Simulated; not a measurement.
`CCB(Cl)Br` + H₂O → `CCB(O)Br` + HCl  (formal hydrolysis of a B–Cl bond)

Program: an electronic-structure code. Geometries: PBE0-D4/def2-TZVP. ΔE: electronic, gas phase. CCSD(T)/CBS is the MP2 limit (def2-TZVPP, def2-QZVPP) plus CCSD(T) − MP2 in def2-TZVPP, frozen cores. This one scheme is used for every species. Functionals use def2-TZVPP. HSE06 is defined as in plane-wave codes. For Br outer-core shells are correlated without core-valence functions, which leaves a few kJ/mol of doubt a bond. Scalar relativity is left out up to krypton. Each species was taken in one conformer, which may not be the lowest.

(1) Is it downhill or uphill in electronic energy at CCSD(T)/CBS, and by how much? (Best estimate.)

(2) What do these levels give: revPBE-D4, BLYP-D4, CAM-B3LYP-D4, ωB97M-V, B2PLYP, BLYP, HSE06, CAM-B3LYP, LC-ωPBE, RPA@PBE/def2-TZVPP, CCSD/def2-TZVPP, HF/CBS(def2)? (Best estimate.)

Largest T1 diagnostic among the species: 0.010.

## Answers

(1) The program gave: Downhill: ΔE = -9.7 kcal/mol.

(2) Computed: revPBE-D4 -8.8, BLYP-D4 -10.7, CAM-B3LYP-D4 -12.4, ωB97M-V -11.0, B2PLYP -11.1, BLYP -11.7, HSE06 -10.1, CAM-B3LYP -12.8, LC-ωPBE -11.2, RPA@PBE/def2-TZVPP -11.1, CCSD/def2-TZVPP -11.4, HF/CBS(def2) -13.3 kcal/mol.

At CCSD(T), def2-SVP lies −4.0 kcal/mol from the extrapolated value and def2-TZVPP −1.1 kcal/mol. The D4 term adds +0.8 kcal/mol with B3LYP and +0.4 kcal/mol with PBE0; it sums over pairs of atoms, weighted by their polarisabilities, and B3LYP, whose exchange is more repulsive, gets the larger term.

B3LYP here is the variant with VWN-RPA as its local correlation; programs differ in this.

Wall times of runs on species here (2 to 11 atoms): revPBE-D4/def2-TZVPP single point (4 runs), 0.2 to 2.4 s each; CAM-B3LYP-D4/def2-TZVPP single point (4 runs), 0.25 to 4.2 s each; B97M-V/def2-TZVPP single point (4 runs), 0.55 to 11 s each; CCSD(T)/def2-TZVPP single point (4 runs), 0.25 s to 3.7 min each. They ran on 2 to 4 threads of Arm Neoverse V2 (where recorded). Some hosts were shared, and the program was a development build.
